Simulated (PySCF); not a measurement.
A PySCF script (with the pyscf-properties extension) for the NMR shieldings of `[GeH2]([CH]=C)[C](C)=O`, C₄H₈GeO, on a GFN2-xTB geometry:

```python
import basis_set_exchange as bse
import numpy as np
from pyscf import gto, dft
from pyscf.prop import nmr

atoms = """
C     2.335683    0.210822    1.079669
C     1.569990    1.055073    0.407392
Ge    0.410312    0.552503   -1.081016
C    -1.520957    0.769382   -0.539791
C    -2.142995   -0.393710    0.168482
O    -2.092903    1.803914   -0.760630
H     2.385053   -0.834682    0.817198
H     2.949870    0.520640    1.912217
H     1.544734    2.097765    0.700831
H     0.673661    1.448905   -2.257309
H     0.715074   -0.875980   -1.468436
H    -3.139063   -0.156374    0.535744
H    -2.194509   -1.228970   -0.529210
H    -1.494629   -0.689736    0.992691
"""
names = dict.fromkeys(["C", "Ge", "O", "H"], "pcSseg-1")
basis = {el: gto.basis.parse(bse.get_basis(n, elements=[el], fmt="nwchem")) for el, n in names.items()}
mol = gto.M(atom=atoms, basis=basis, charge=0, verbose=0)
mf = dft.RKS(mol, xc="PBE0")
mf.grids.level = 2
mf.grids.alignment = dft.numint.BLKSIZE   # the property module wants whole blocks of grid points
mf.conv_tol = 1e-9
mf.kernel()

calc = nmr.RKS(mf)   # GIAO
C = mf.mo_coeff
Co = C[:, mf.mo_occ > 0]
resp = mf.gen_response(singlet=True, hermi=2)
def vind(x):   # induced exchange potential for any number of trial vectors
    d = np.einsum("pi,xij,qj->xpq", C, 2 * x.reshape(-1, C.shape[1], Co.shape[1]), Co, optimize=True)
    return np.einsum("xpq,pi,qj->xij", resp(d - d.transpose(0, 2, 1)), C, Co, optimize=True).ravel()
mo1, _ = nmr.rhf.solve_mo1(calc, with_cphf=vind)
sigma = calc.kernel(mo1)
for i, s in enumerate(sigma):   # ppm
    print("%2d %-2s %9.2f" % (i, mol.atom_pure_symbol(i), np.trace(s) / 3))
```

Problem. Give the expected output.

Solution. 
```
 0 C      44.15
 1 C      45.68
 2 Ge   1514.97
 3 C     -48.19
 4 C     145.71
 5 O    -482.76
 6 H      25.44
 7 H      25.17
 8 H      25.11
 9 H      27.56
10 H      27.08
11 H      29.54
12 H      29.21
13 H      28.91
```

These numbers come from an equivalent density-fitted implementation of the same equations, which agrees with the script to about 0.01 ppm for H and up to a few tenths of a ppm for heavy atoms, so last digits may differ.

Relativistic effects, spin–orbit coupling among them, are left out; they matter for Ge and for the light atoms bonded to it.

Size and cost of the density-fitted run: 166 basis functions, 28 s wall time on 1 thread of an Arm Neoverse V1, shared host; peak memory 0.8 GiB.
